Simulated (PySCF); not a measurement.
The vertical singlet excitations below were computed for one of the candidates. Method used: TDDFT CAM-B3LYP/def2-SVPD, vertical, gas phase, core orbitals frozen in the response (PySCF). Geometries: GFN2-xTB, one conformer each.

| state | λ (nm) | f |
| --- | --- | --- |
| S1 | 154.0 | 0.044 |
| S2 | 147.8 | 0.0004 |
| S3 | 147.8 | 0.0004 |
| S4 | 142.6 | 0.165 |
| S5 | 139.5 | 0.032 |
| S6 | 139.4 | 0.032 |
| S7 | 136.3 | 0.0004 |
| S8 | 136.3 | 0.0004 |

Task: Which structure fits?
A. `CNC(C)=O`
B. `CCC(=O)[SiH3]`
C. `C1OCOCO1`
D. `O=C([SiH3])C[SiH3]`
E. `CCOC(=O)[SiH3]`

Result: C. Its S1, at 8.05 eV, is the highest among the candidates; the nearest of the others has S1 at 5.90 eV. S1 is HOMO→LUMO (89%). Löwdin shares by element: HOMO oxygen 59%, carbon 7% or more (atoms not listed hold the other 34%); LUMO carbon 40%, hydrogen 9% or more (atoms not listed hold the other 51%). At the same level the other candidates give, for their lowest levels:
- `CCOC(=O)[SiH3]`: 242 nm (f 0.003); 169 nm (f 0.000); 164 nm (f 0.084); 160 nm (f 0.002); 154 nm (f 0.184); T1 4.46 eV; HOMO -9.18, LUMO 0.57 eV
- `O=C([SiH3])C[SiH3]`: 351 nm (f 0.001); 196 nm (f 0.001); 182 nm (f 0.003); 175 nm (f 0.245); 172 nm (f 0.053); T1 2.91 eV; HOMO -8.31, LUMO -0.15 eV
- `CCC(=O)[SiH3]`: 354 nm (f 0.001); 193 nm (f 0.001); 177 nm (f 0.085); 173 nm (f 0.090); 168 nm (f 0.036); T1 2.86 eV; HOMO -8.27, LUMO -0.03 eV
- `CNC(C)=O`: 210 nm (f 0.001); 187 nm (f 0.000); 176 nm (f 0.011); 167 nm (f 0.213); 158 nm (f 0.021); T1 5.42 eV; HOMO -8.80, LUMO 1.07 eV

Orbitals of the list HOMO-3 to LUMO+2 that lie within 0.01 eV of each other are written together with a slash and their weights summed (≥ marks a lower bound); for degenerate orbitals outside that list single weights are arbitrary.
Triplets come from the Tamm–Dancoff approximation.

Timing: 5 timed runs behind this (TDDFT CAM-B3LYP/def2-SVPD; inputs of 12 to 14 atoms) took 15 to 62 s of wall time each (median 27 s), on one thread of Arm Neoverse N1 or Arm Neoverse V2 (where recorded). Some hosts were shared, so the times are rough.
